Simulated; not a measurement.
Q: Predict a relaxed structure of Ni(dadMe)Me2 (C₆H₁₄N₂Ni), charge 0, singlet, at PBE-D4/def2-SVP.

A: 
```xyz
23

Ni   -0.312   -0.336    0.375
N     1.118   -0.534   -0.930
C     1.932   -1.710   -1.159
C     1.460    0.591   -1.521
C     0.631    1.721   -1.202
N    -0.269    1.505   -0.268
C    -1.199    2.564    0.062
H     2.335   -2.076   -0.193
H     2.776   -1.516   -1.856
H     1.305   -2.530   -1.564
H     2.326    0.666   -2.205
H     0.737    2.696   -1.714
H    -0.975    3.512   -0.473
H    -2.230    2.242   -0.195
H    -1.196    2.748    1.155
C    -1.438    0.033    1.886
H    -1.031    0.942    2.384
H    -1.529   -0.769    2.644
H    -2.463    0.264    1.515
C    -0.486   -2.209    0.764
H    -0.403   -2.768   -0.195
H    -1.434   -2.506    1.255
H     0.346   -2.529    1.431
```
The metal has 4 neighbours: N 1.95 Å, N 1.95 Å, C 1.92 Å, C 1.92 Å. This is one stationary point.

The restricted singlet is unstable towards broken spin symmetry in Hartree–Fock (as tested in another run); at PBE-D4/def2-SVP this wasn't settled.

Run time: the PBE-D4/def2-SVP relaxation behind this (23 atoms in its input) took 19 s of wall time on 4 threads of Intel Xeon 6975P-C. Launch command: `dft run in.yaml --threads 4 --pin off --events-out ev --progress --plain --max-ram 9574MiB`. The host was shared, and the program was a development build.
